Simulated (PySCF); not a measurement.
Molecule: SMILES c1ccc(F)cc1F, C$_{6}$H$_{4}$F$_{2}$.

Mapped SMILES: `[F:1][c:2]1[cH:3][cH:4][cH:5][c:6]([F:7])[cH:8]1` (H(Xn): hydrogen on atom n).

Geometry PBE0-D3(BJ)/def2-SVP throughout; GIAO in PySCF, gas phase, one conformer, non-relativistic; equivalent atoms averaged; basis pcSseg-1.

Task: How do the absolute shieldings σ depend on the functional? (ppm; last column core-seconds on shared hosts with different chips, so compare them loosely; the GGAs took longer than the global hybrids here, which isn't the general rule, and the cause wasn't traced)

Result: 
| functional | kind | F1/F7 | C2/C6 | C4 | C3/C5 | C8 | H(C4) | H(C3)/H(C5) | H(C8) | core-s |
| --- | --- | --- | --- | --- | --- | --- | --- | --- | --- | --- |
| LDA | LDA | 258.5 | 4.3 | 42.3 | 62.6 | 70.3 | 23.50 | 23.97 | 24.11 | 23 |
| PBE | GGA | 258.7 | 9.7 | 47.2 | 66.9 | 74.2 | 23.97 | 24.47 | 24.60 | 18 |
| BLYP | GGA | 260.6 | 3.1 | 41.8 | 61.5 | 69.0 | 24.26 | 24.73 | 24.84 | 17 |
| KT3 | GGA | 267.7 | 22.8 | 59.4 | 77.4 | 84.1 | 24.26 | 24.73 | 24.82 | 19 |
| PBE0 | global hybrid | 283.2 | 13.1 | 48.3 | 68.7 | 75.8 | 23.86 | 24.33 | 24.42 | 15 |
| WP04 | global hybrid | 286.8 | 0.2 | 37.0 | 55.1 | 62.2 | 24.47 | 24.83 | 24.89 | 12 |
| CAM-B3LYP | range-separated hybrid | 291.4 | 6.2 | 42.1 | 63.5 | 70.8 | 23.94 | 24.40 | 24.46 | 24 |
| wB97X-D | range-separated hybrid | 291.4 | 11.7 | 46.7 | 67.7 | 74.8 | 23.94 | 24.43 | 24.50 | 16 |
| LC-wPBE | range-separated hybrid | 295.8 | 11.2 | 45.4 | 68.0 | 74.8 | 23.74 | 24.27 | 24.33 | 22 |

Task: Which nucleus moves most, in ppm?

Result: F1/F7 (aryl fluorine): from 258.5 ppm with LDA to 295.8 ppm with LC-wPBE. The smallest spread is 0.78 ppm, at H(C8). Proton shifts span only some 12 ppm, so a few tenths of a ppm matter as much there as several ppm in carbon.
